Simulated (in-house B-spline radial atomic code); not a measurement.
## RPA and G0W0 on SCAN: the protactinium ion Pa⁸⁺

Configuration [Xe] 4f14 5d10 6s2 6p3, highest spin, mean-field start SCAN. Computed with a B-spline radial code for spherical atoms: all electrons, scalar-relativistic (spin-free one-electron X2C), finite nucleus, each spin shell either full or empty, empty states to l = 9 with an (l + 1/2)⁻⁴ tail; G0W0 by contour deformation at full frequency.

Without the two-electron picture change, the correlation of inner shells comes somewhat too large for so heavy an element.

Spin-orbit coupling, left out, splits p levels strongly here.

Command:
```bash
python run_gw.py task.json out
```
Settings (radii: box in bohr, nucleus in fm):
```
Z                        91
electrons                83
configuration            [Xe] 4f14 5d10 6s2 6p3
hamiltonian              x2c
method                   scan,scan
lmax                     9
rms_radius               5.69952
spin_polarised           True
box_radius               7.7
intervals                65
```

Run time, properties included: 11 s on 1 thread of Arm Neoverse N1 (shared host).

Energies (hartree):

| term | value |
| --- | --- |
| mean-field total | -27201.98598 |
| Hartree-Fock functional on these orbitals | -27193.87135 |
| direct second order | -8.5428 |
| second-order exchange | 2.1133 |
| SOSEX correction | 2.0095 |

Task: What is the RPA correlation energy, and what remains with SOSEX?

Result: RPA gives -7.6319 hartree (-2.5 eV per electron); RPA + SOSEX gives -5.6224, and the second-order doubles -6.4295 hartree (no singles). SOSEX takes back 26 % of the RPA value.

Quasi-particle levels (eV):

```json
{"level": "6p up", "occupied": "yes", "mean field": "-112.02", "Σx - vxc": "-5.70", "Σc": "?", "QP weight": "?", "G0W0": "?"}
{"level": "6s down", "occupied": "yes", "mean field": "-135.62", "Σx - vxc": "-3.99", "Σc": "-3.27", "QP weight": "0.969", "G0W0": "-142.87"}
{"level": "5d down", "occupied": "yes", "mean field": "-194.45", "Σx - vxc": "-11.58", "Σc": "0.49", "QP weight": "0.924", "G0W0": "-205.53"}
{"level": "6p down", "occupied": "no", "mean field": "-106.93", "Σx - vxc": "8.01", "Σc": "-3.12", "QP weight": "0.942", "G0W0": "-102.05"}
```

G0W0 = mean field + (Σx - vxc) + Σc, with Σc (partial-wave tail included) taken at the quasi-particle energy. Only the outer levels were computed. Levels of low weight are left out.

Task: Where does G0W0 put 6p up?

Result: At -118.59 eV, with Σc = -0.87 eV and a quasi-particle weight of 0.941. The tabulated removal energy is 111 ± 2.2 eV (NIST, tabulated theory); the calculation leaves out spin-orbit coupling, Breit and QED terms, and what these don't explain is the method's own error.
